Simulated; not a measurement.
Minus the highest occupied eigenvalue as an estimate of the ionisation energy, Sr to Sr19+. The LB94 potential has the -1/r tail that LDA and GGA lack but no energy functional. All-electron calculation, non-relativistic Kohn-Sham, LB94 model potential, spin-polarised, spherical densities, point nucleus; open shells are filled with parallel spins first (spin-orbit coupling, left out, can overturn this in heavy ions); relativity is left out, which matters for an element this heavy. Program: a radial shooting solver on a logarithmic mesh with Libxc functionals.

| species | configuration | HOMO | -e(HOMO) (eV) | <r> (bohr) | IE, NIST (eV) | kind |
|---|---|---|---|---|---|---|
| Sr | [Kr] 5s2 | 5s | 6.183 | 4.08 | 5.695 | exp. |
| Sr+ | [Kr] 5s1 | 5s up | 11.909 | 3.71 | 11.030 | exp. |
| Sr2+ | [Kr] | 4p | 43.113 | 1.55 | 42.884 | exp. |
| Sr3+ | [Ar] 3d10 4s2 4p5 | 4p down | 56.979 | 1.49 | 56.280 | semi-emp. |
| Sr4+ | [Ar] 3d10 4s2 4p4 | 4p down | 71.749 | 1.44 | 71 | semi-emp. |
| Sr5+ | [Ar] 3d10 4s2 4p3 | 4p up | 88.469 | 1.40 | 88 | theory |
| Sr6+ | [Ar] 3d10 4s2 4p2 | 4p up | 104.66 | 1.36 | 104 | theory |
| Sr7+ | [Ar] 3d10 4s2 4p1 | 4p up | 121.58 | 1.32 | 121.2 | semi-emp. |
| Sr8+ | [Ar] 3d10 4s2 | 4s | 159.86 | 1.20 | 158.3 | semi-emp. |
| Sr9+ | [Ar] 3d10 4s1 | 4s up | 179.55 | 1.18 | 177.3 | exp. |
| Sr10+ | [Ar] 3d10 | 3d | 322.73 | 0.485 | 324.1 | exp. |
| Sr11+ | [Ar] 3d9 | 3d down | 364.74 | 0.473 | 362 | theory |
| Sr12+ | [Ar] 3d8 | 3d down | 408.36 | 0.462 | 408 | theory |
| Sr13+ | [Ar] 3d7 | 3d down | 453.55 | 0.451 | 454 | theory |
| Sr14+ | [Ar] 3d6 | 3d down | 500.21 | 0.441 | 499 | theory |
| Sr15+ | [Ar] 3d5 | 3d up | 558.68 | 0.430 | 562 | theory |
| Sr16+ | [Ar] 3d4 | 3d up | 609.40 | 0.422 | 612 | theory |
| Sr17+ | [Ar] 3d3 | 3d up | 661.60 | 0.413 | 665 | theory |
| Sr18+ | [Ar] 3d2 | 3d up | 715.22 | 0.405 | 722 | theory |
| Sr19+ | [Ar] 3d1 | 3d up | 770.19 | 0.397 | 774 | theory |

Reference values: NIST Atomic Spectra Database (exp. = measured, semi-emp. = semi-empirical, theory = theoretical value adopted there). Relativity is left out here, which matters for elements this heavy. Open shells are spherical and high-spin; term and fine-structure splittings are not resolved.

Timing: 20 timed runs behind this took 0.13 to 5.3 s of wall time each (median 0.17 s), on one thread (processor not recorded).
